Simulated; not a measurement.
Question: These are the eigenvalues of the occupied orbitals of an atom or ion with whole-number occupations (eV). Calculated with a radial shooting solver on a logarithmic mesh with Libxc functionals: scalar-relativistic Kohn-Sham, r2SCAN, spin-polarised, spherical densities, finite nucleus; meta-GGA in the generalised Kohn-Sham scheme; Fermi nuclear charge, rms radius of each element as measured or else 0.836 A^(1/3) + 0.57 fm.

1s up: -146401.2
1s down: -146401.2
2s up: -28475.68
2s down: -28475.28
2p up: -22784.15
2p down: -22783.80
3s up: -7438.809
3s down: -7438.464
3p up: -5887.574
3p down: -5887.185
3d up: -4728.820
3d down: -4728.342
4s up: -2026.992
4s down: -2026.598
4p up: -1520.962
4p down: -1520.714
4d up: -1077.072
4d down: -1076.738
4f up: -631.7369
4f down: -631.2370
5s up: -494.2283
5s down: -492.2723
5p up: -332.3204
5p down: -329.9250
5d up: -178.7874
5d down: -176.3453
6s up: -94.0712
6s down: -93.0497
6p up: -55.2063
6p down: -54.6939
5f up: -37.8266
5f down: -36.0316

Which element is it, and in what charge state? The configuration may be excited. Open shells, if any, are filled with parallel spins first.

Answer: Z = 101, mendelevium, charge +3: Md3+ in [Xe] 4f14 5d9 5f13 6s2 6p6. The list shows which subshells hold electrons but not how many an open one holds; the 1s level, -5380.1 hartree, gives Z - s = 103.7 by -(Z - s)^2/2, which with screening and relativity narrows Z to a few neighbours, and the depths of the outer levels then fix element, charge and occupations together.

Run time: the calculation behind this took 0.69 s (wall time) on one thread (processor not recorded).
